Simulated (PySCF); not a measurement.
## Substituent effects on chemical shifts

Parent skeleton `[O:1]=[CH:2][CH:3]1[CH2:4][CH2:5][SiH2:6][CH2:7]1`; one hydrogen on atom 5 is replaced by X. Hydrogens on one atom are averaged.

[PySCF: geometry from GFN2-xTB; PBE0/pcSseg-1 with gauge-including orbitals; no relativistic terms; one conformer; in vacuum]

Chemical shifts δ = σref − σ; $^{17}$O (336.08 ppm) vs H2O; $^{13}$C (186.93 ppm) and $^{29}$Si (349.16 ppm) and $^{1}$H (31.72 ppm) against TMS, all at this level.

Known members:
| X | O1 | C2 | C3 | C4 | C5 | Si6 | C7 | H(C2) | H(C3) |
| --- | --- | --- | --- | --- | --- | --- | --- | --- | --- |
| COOH | 676.7 | 207.7 | 56.6 | 34.5 | 30.3 | -14.6 | 8.1 | 10.30 | 3.64 |
| isopropenyl | 679.8 | 215.0 | 55.1 | 32.0 | 33.4 | -22.6 | 13.3 | 10.28 | 3.35 |
| Cl | 678.7 | 209.2 | 56.6 | 45.1 | 46.6 | -17.5 | 11.0 | 10.18 | 2.87 |
| SOCH3 | 688.7 | 207.2 | 52.1 | 37.6 | 62.5 | -39.8 | 10.3 | 9.58 | 2.89 |
| NHSiH3 | 673.0 | 220.5 | 57.1 | 47.2 | 43.0 | -22.7 | 14.1 | 10.51 | 3.19 |

Four more derivatives gave (δ, ppm):
```tsv
compound	O1	C2	C3	C4	C5	Si6	C7	H(C2)	H(C3)
1	690.2	216.2	55.0	35.6	7.3	-24.4	16.0	10.34	3.25
2	684.4	207.0	53.5	38.9	36.8	-17.5	11.1	9.57	2.54
3	690.1	213.1	58.0	36.5	31.2	-20.2	12.9	10.23	3.09
4	636.8	218.6	53.8	32.8	40.1	-30.6	17.0	10.11	3.12
```

Q: Their substituents are CN, COCH3, SCH3, vinyl. Which is which?

A: 1: X = CN (N#C[C@@H]1C[C@H](C=O)C[SiH2]1); 2: X = SCH3 (CS[C@@H]1C[C@@H](C=O)C[SiH2]1); 3: X = vinyl (C=C[C@@H]1C[C@H](C=O)C[SiH2]1); 4: X = COCH3 (CC(=O)[C@@H]1C[C@H](C=O)C[SiH2]1).

Unscaled 17O shifts of doubly bonded oxygen tend to come out too high, by tens of ppm or more. Experimental scales use liquid or dissolved standards, which lie at an offset from isolated H2O (liquid H2O: subtract about 36 ppm).

Run times: 9 timed runs behind this (PBE0/pcSseg-1 NMR shielding; inputs of 17 to 24 atoms) needed 54 s to 2 min of wall time each (median 88 s), on one thread of Arm Neoverse N1. The hosts were shared, so the times are rough.
